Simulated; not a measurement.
A set of 12 reactions (isomerisation), with CCSD(T)/CBS values in kJ/mol:

| reaction | ΔE |
| --- | --- |
| `CC(C)N` → `CN(C)C` | 63.7 |
| `CC(Cl)CCCl` → `ClCCCCCl` | 8.5 |
| `CC1([SiH3])BC1` → `BC(=C)[SiH2]C` | -80.0 |
| `[SiH3]C#[C][GeH3]` → `C1=[CH][GeH2][SiH2]1` | -50.8 |
| `N[SiH2][CH2][GeH3]` → `C[SiH2][NH][GeH3]` | -16.4 |
| `NC(F)[SiH3]` → `NC[SiH2]F` | -192.5 |
| `C=CC(C)(C)C` → `C=CCC(C)C` | 9.4 |
| `CC1=NB1` → `BC#CN` | 82.2 |
| `O=C(S)CO` → `O=CC(O)S` | 34.5 |
| `C/C(O)=C/Br` → `O/C=C\CBr` | 25.2 |
| `CB(C)CO` → `BCC(C)O` | 72.7 |
| `CC(C)BO` → `CBOCC` | 21.6 |

Calculated with an electronic-structure code (gas phase, PBE0-D4/def2-TZVP geometries, no zero-point term in ΔE). CCSD(T)/CBS adds triple-zeta CCSD(T) − MP2 to the extrapolated MP2 energy (def2 sets, frozen cores). Double bonds are as drawn, so ΔE can hold a change between cis and trans. DFT in def2-TZVPP. B3LYP here is the variant with VWN-RPA as its local correlation; programs differ in this. For Br, Ge outer-core shells are correlated without core-valence functions, which leaves a few kJ/mol of doubt a bond. Scalar relativity is left out up to krypton. One conformer a species, not always the lowest.

Task: Give the mean, mean absolute and largest difference (level minus CCSD(T)/CBS, kJ/mol) for: PBE-D4, B3LYP-D4, ωB97X-V, r2SCAN, PBE0, HF/def2-TZVPP, MP2/def2-TZVPP, SCS-MP2/def2-TZVPP, CCSD/def2-TZVPP, CCSD(T)/def2-TZVPP, SCS-MP2/def2-QZVPP, HF/CBS(def2), MP2/CBS(def2), CCSD/CBS(def2). (Best estimate.)

Result: The calculation gave: 
```
             level  mean  mean absolute  largest
            PBE-D4   0.7           10.4    -25.9
          B3LYP-D4  -2.3            6.8    -19.5
           ωB97X-V   1.6            6.2     15.6
            r2SCAN   1.3            7.0     13.8
              PBE0   0.7            8.0    -24.5
     HF/def2-TZVPP  -4.4           10.7     36.9
    MP2/def2-TZVPP   2.3            4.0     11.6
SCS-MP2/def2-TZVPP   0.5            3.9     22.3
   CCSD/def2-TZVPP  -0.1            2.4      9.4
CCSD(T)/def2-TZVPP   0.3            2.0      6.2
SCS-MP2/def2-QZVPP   0.3            3.6     19.7
      HF/CBS(def2)  -4.6           11.2     38.1
     MP2/CBS(def2)   1.9            3.6    -10.3
    CCSD/CBS(def2)  -0.4            1.3      3.2
```

The largest T1 diagnostic in the set is 0.015, for `BC#CN` (customary mark 0.02).

CCSD(T)/CBS is a level of theory with its own doubt, and the functionals carry their triple-zeta basis error, so these figures describe this set and don't rank the functionals.

Wall times of runs on species here (8 to 18 atoms): PBE-D4/def2-TZVPP single point (24 runs), 0.8 to 6.5 s each on 2 to 4 threads, plus one NVIDIA H100 GPU for 4 of the runs; B3LYP-D4/def2-TZVPP single point (24 runs), 1.4 to 10 s each on 2 to 4 threads, plus one NVIDIA H100 GPU for 4 of the runs; PBE0-D4/def2-TZVP relaxation (24 runs), 4.7 s to 1.7 min each on 2 to 4 threads, plus one NVIDIA H100 GPU for 4 of the runs; PBE0-D4/def2-TZVP vibrational analysis (17 runs), 43 s to 5.9 min each on 2 to 4 threads, plus one NVIDIA H100 GPU for 2 of the runs. They ran on various AMD EPYC, Arm Neoverse and Intel Xeon processors (where recorded). Some hosts and some GPUs were shared, so the times are rough. The program was a development build.
